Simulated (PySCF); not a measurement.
Unrelated species, one level of theory. Theory: TDDFT CAM-B3LYP/def2-SVPD, vertical, gas phase, core orbitals frozen in the response (PySCF). Geometries: PBE0-D3(BJ)/def2-SVP; one conformer of each isolated species. Triplets are in the Tamm–Dancoff approximation. 'Strongest' means the level of largest summed f among the lowest 10 singlets; it needn't be the same kind of state in each. Atoms past krypton carry core potentials; spin–orbit coupling is left out.

Question: Rank by computed HOMO energy, lowest first.
A. `[C@H]([SeH])(C)C(=C)C`
B. `[O]=[Mo](=[O])([CH2][SiH3])[CH2][SiH3]`
C. `[Se]1CCC[C@H]1C`
D. `C1B2C[C@H]3C[C@@H]1C[C@@H](C2)C3`
E. `C=C(C)C[Se]C`
F. `FC(F)(F)/C=C/C[SiH3]`
G. `CC(=O)O[Si@@H]1CCCO1`
H. `C(Cc1ccccc1)F`

Answer: B (-9.88 eV), G (-9.52 eV), F (-9.26 eV), D (-8.84 eV), H (-8.49 eV), A (-7.82 eV), E (-7.36 eV), C (-7.20 eV).

```tsv
SMILES	HOMO (eV)	S1 (eV)	f (strongest)	f (S1)	T1 (eV)	S1 mainly
[O]=[Mo](=[O])([CH2][SiH3])[CH2][SiH3]	-9.88	4.16	0.06	0.000	3.89	H→L (93%)
CC(=O)O[Si@@H]1CCCO1	-9.52	5.89	0.08	0.000	5.40	H-1→L (29%)
FC(F)(F)/C=C/C[SiH3]	-9.26	6.78	0.52	0.522	4.20	H→L (95%)
C1B2C[C@H]3C[C@@H]1C[C@@H](C2)C3	-8.84	5.76	0.07	0.003	5.33	H-1/H→L (≥85%)
FCCc1ccccc1	-8.49	5.42	1.14	0.001	4.06	H→L (33%)
C=C(C)[C@H](C)[SeH]	-7.82	4.71	0.25	0.000	4.14	H→L+1 (48%)
C=C(C)C[Se]C	-7.36	4.60	0.30	0.001	4.12	H→L (76%)
C[C@@H]1CCC[Se]1	-7.20	4.41	0.08	0.000	3.97	H→L (82%)
```

H and L stand for HOMO and LUMO. A slash joins orbitals within 0.01 eV of each other, whose weights are summed (≥ marks a lower bound).

Run times: 8 timed runs behind this (TDDFT CAM-B3LYP/def2-SVPD; inputs of 15 to 25 atoms) took 84 s to 8.7 min of wall time each (median 3.5 min), on one thread of various Arm Neoverse and Intel Xeon processors (where recorded). Some hosts were shared with other jobs, which can slow a run.
